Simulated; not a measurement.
`N#[C][GeH]([F])[Cl]` and `N#[C][Ge]([F])([F])[Cl]` differ in one atom or group.

PBE0-D4/def2-TZVP geometries, multiplicity 1.

Scalar relativity is left out up to krypton.

| property | `N#[C][GeH]([F])[Cl]` |
| --- | --- |
| HOMO energy (PBE/def2-TZVPP) / eV | -8.55 |
| zero-point energy (PBE0-D4/def2-TZVP) / kJ/mol | 52.9 |
| HOMO energy (ωB97M-V/def2-TZVPP) / eV | -12.33 |
| HOMO–LUMO gap (ωB97M-V/def2-TZVPP) / eV | 12.87 |
| HOMO–LUMO gap (PBE0/def2-TZVPP) / eV | 8.51 |
| HOMO energy (PBE0/def2-TZVPP) / eV | -10.04 |

(1) Give the same properties after the change, and the shifts. (An estimate is asked.)

## Answers

(1) Computed: 
| property | `N#[C][Ge]([F])([F])[Cl]` | shift |
| --- | --- | --- |
| HOMO energy (PBE/def2-TZVPP) / eV | -9.14 | -0.59 |
| zero-point energy (PBE0-D4/def2-TZVP) / kJ/mol | 38.4 | -14.5 |
| HOMO energy (ωB97M-V/def2-TZVPP) / eV | -12.96 | -0.63 |
| HOMO–LUMO gap (ωB97M-V/def2-TZVPP) / eV | 13.49 | 0.62 |
| HOMO–LUMO gap (PBE0/def2-TZVPP) / eV | 9.01 | 0.50 |
| HOMO energy (PBE0/def2-TZVPP) / eV | -10.66 | -0.62 |

With PBE0 the HOMO falls by 0.62 eV and the LUMO falls by 0.12 eV, so the gap widens by about 0.50 eV. PBE moves the HOMO by -0.59 eV and ωB97M-V by -0.63 eV.

Positive LUMOs are unbound, so they and the gaps depend on the basis.

Wall times of runs on species here (6 atoms): PBE0-D4/def2-TZVPP single point (2 runs), 1.5 to 2.4 s each; B97M-V/def2-TZVPP single point (2 runs), 2.5 to 6 s each; PBE0-D4/def2-TZVP relaxation (2 runs), 12 to 21 s each; PBE0-D4/def2-TZVP vibrational analysis (2 runs), 58 to 75 s each. They ran on 4 threads of Arm Neoverse V1 or Intel Xeon 6975P-C. The hosts were shared with other jobs. The program was a development build.
